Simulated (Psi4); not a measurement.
Psi4 was given this input:
```
memory 2 GB

molecule mol {
-1 1
C    -0.306533   -0.145510    0.000000
C     0.996690    0.126981    0.000000
Cl   -0.938088   -1.756506    0.000000
H    -1.077631    0.615437    0.000000
H     1.325563    1.159599    0.000000
}

set {
  basis 6-31g*
  reference rks
}

energy('b3lyp5')
print_variables()
```

Question: Predict the number of basis functions from B3LYP5/6-31G* in Psi4.

Answer: 53

Question: Give the nuclear repulsion energy at the level B3LYP5/6-31G*.

Answer: 80.7994 Eh

Question: What is the computed total energy (B3LYP5/6-31G*)?

Answer: -537.3912 Eh

A gas-phase anion may not be bound at this level; its values then depend on the basis.
